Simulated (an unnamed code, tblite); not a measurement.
Cost and result up the ladder for Hf(C7H7)(C5H4Me) (C13H14Hf) (28 atoms). The state is a singlet with charge 0. Geometry: PBE-D4/def2-SVP.

```xyz
28

Hf    0.3119   -0.2739    0.2736
C     0.6963   -1.3459   -1.7582
C     1.0859    0.0347   -1.8964
C     1.9067    0.8284   -1.0172
C     2.5367    0.4390    0.2182
C     2.5022   -0.8402    0.8799
C     1.8311   -2.0460    0.4688
C     1.0280   -2.2716   -0.7057
H    -0.0179   -1.7149   -2.5090
H     0.6264    0.5767   -2.7362
H     1.9906    1.8934   -1.2791
H     3.0383    1.2464    0.7715
H     2.9841   -0.8774    1.8681
H     1.8695   -2.8797    1.1856
H     0.5342   -3.2527   -0.7621
C    -1.8540    1.0072    0.1174
C    -2.2999    1.7046   -1.1364
C    -2.1802   -0.3340    0.5084
C    -1.6326   -0.5787    1.8089
C    -0.9598    0.6105    2.2312
C    -1.0948    1.5839    1.1895
H    -1.5780    2.4838   -1.4508
H    -3.2800    2.2054   -0.9796
H    -2.4229    0.9952   -1.9782
H    -2.7648   -1.0459   -0.0893
H    -1.7208   -1.5106    2.3823
H    -0.4390    0.7547    3.1867
H    -0.6973    2.6073    1.2082
```

The unnamed code on 4 threads of Arm Neoverse V1 on a shared host; xTB runs through tblite. Times are rough, summed over both states, and most runs start from the orbitals of an earlier one. PBE0-D4/def2-SVP serves as the yardstick here, not as an exact answer. The other state is a triplet at its own geometry.

In the def2 sets Hf takes a core potential; there is no spin–orbit coupling. The xTB rows come from tblite.

Run but left out: MP2/def2-SVP (triplet: ⟨S²⟩ 2.17, where a pure state has 2.00).

xTB has no spin-polarisation term.

| level | functions | triplet − singlet (eV) | difference from PBE0-D4/def2-SVP (eV) |
| --- | --- | --- | --- |
| PBE0-D4/def2-SVP | 284 | 1.68 | 0.00 |
| GFN1-xTB | 89 | 1.44 | -0.24 |
| GFN2-xTB | 75 | 0.90 | -0.78 |
| PBE-D4/def2-SVP | 284 | 1.69 | 0.01 |

(1) Estimate how long each takes.

Results:

(1) PBE-D4/def2-SVP 25 s; PBE0-D4/def2-SVP 65 s. On shared hardware such times vary by a factor of up to 3.

Wall time of the runs with 28 atoms in the input: PBE-D4/def2-SVP single point in the unnamed code (2 runs), 9 to 16 s each on 4 threads; PBE0-D4/def2-SVP single point in the unnamed code (2 runs), 15 to 50 s each on 4 threads. They ran on Arm Neoverse V1. Each time covers all that its run computed. The machines were shared, so the times are rough. The unnamed code was a development build.
